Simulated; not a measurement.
Results of a calculation; reference values are marked as such.
The protactinium ion Pa68+, configuration [Ar] 3d5. Code: a radial shooting solver on a logarithmic mesh with Libxc functionals. Model: Dirac Kohn-Sham, PBE, spin-unpolarised, spherical densities, finite nucleus; open shells fill j = l - 1/2 first; Fermi nuclear charge, rms radius 5.6995 fm.

Spin-orbit splittings of the eigenvalues, e(l+1/2) - e(l-1/2), with zeta = 2 splitting/(2l+1) and mean radii in bohr:

| shell | occ. | splitting (eV) | zeta (eV) | <r> j=l-1/2 | <r> j=l+1/2 |
|---|---|---|---|---|---|
| 2p | 6 | 3662 | 2441 | 0.04637 | 0.05630 |
| 3p | 6 | 926.7 | 617.8 | 0.1345 | 0.1503 |
| 3d | 5 | 197.5 | 79.01 | 0.1286 | 0.1333 |

The run behind this needed 0.07 s of wall time on one thread (processor not recorded).
